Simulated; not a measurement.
Gas-phase electronic energies from the program, PBE0-D4/def2-TZVP geometries. CCSD(T)/CBS adds triple-zeta CCSD(T) − MP2 to the extrapolated MP2 energy (def2 sets, frozen cores). This one scheme is used for every species. DFT in def2-TZVPP. For Ge outer-core shells are correlated without core-valence functions, which leaves a few kJ/mol of doubt a bond. Scalar relativity is left out up to krypton. Each species was taken in one conformer, which may not be the lowest.

`[CH3][GeH]([SiH3])[SH]` + `[F][AlH][SH]` → `C[S][AlH][F]` + `[SiH3][GeH2][SH]`  (substitution at a C–Ge bond)

(1) Is it downhill or uphill in electronic energy at CCSD(T)/CBS, and by how much? (Best estimate.)

(2) What do these levels give: r2SCAN-D4, ωB97X-V, PBE, r2SCAN, PBE0, HF/def2-TZVPP, MP2/def2-TZVPP, SCS-MP2/def2-TZVPP, CCSD/def2-TZVPP, SCS-MP2/def2-QZVPP, HF/CBS(def2), CCSD/CBS(def2)? (Best estimate.)

Largest T1 diagnostic among the species: 0.012.

Results:

(1) The program gave: Uphill: ΔE = +13.8 kcal/mol.

(2) Computed: r2SCAN-D4 13.3, ωB97X-V 12.8, PBE 12.0, r2SCAN 13.1, PBE0 12.4, HF/def2-TZVPP 12.5, MP2/def2-TZVPP 15.1, SCS-MP2/def2-TZVPP 14.3, CCSD/def2-TZVPP 14.5, SCS-MP2/def2-QZVPP 13.8, HF/CBS(def2) 12.2, CCSD/CBS(def2) 13.8 kcal/mol.

In def2-TZVPP, CCSD(T) changes the Hartree–Fock value by +2.0 kcal/mol (the triples alone add −0.0 kcal/mol) and MP2 changes it by +2.6 kcal/mol.

Wall times of runs on species here (5 to 12 atoms): PBE0-D4/def2-TZVPP single point (4 runs), 1.1 to 4.4 s each on 2 to 4 threads; CCSD(T)/def2-QZVPP single point (2 runs), 6.5 s to 4.3 min each on 2 threads, plus one NVIDIA H100 GPU for one of the runs. They ran on AMD EPYC 7R43 or Intel Xeon Platinum 8259CL (where recorded). Some hosts and some GPUs were shared, so the times are rough. The program was a development build.
